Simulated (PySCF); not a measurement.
## How methods differ on the ionisation energy of Db⁶⁹⁺

Db⁶⁹⁺ [Kr] → Db⁷⁰⁺ [Ar] 3d10 4s2 4p5 [4p1/2^2 4p3/2^3, M_J = 3/2], as a difference of total energies. Computed with PySCF 2.14 in an even-tempered Gaussian basis (15 s from 14 bohr⁻², ratio 2.8; 14 p from 18 bohr⁻², ratio 2.8; 9 d from 32 bohr⁻², ratio 2.8; 4 f from 78 bohr⁻², ratio 3), with the two-component X2C-1e Hamiltonian. Correlated levels: [Ne] frozen; the 70 highest virtual spinors dropped. "Screened" scales the spin-orbit matrix elements by Boettger's factors to mimic the two-electron term; Breit and QED terms are absent.

```json
{"method": "GHF (screened spin-orbit)", "ionisation energy (eV)": "5253.1"}
{"method": "GMP2 (screened spin-orbit)", "ionisation energy (eV)": "5254.5"}
```

Breit and QED terms and the two-electron picture change are absent.

For comparison: 5260 ± 50 eV (theoretical estimate listed by NIST; NIST Atomic Spectra Database, ionization energies).
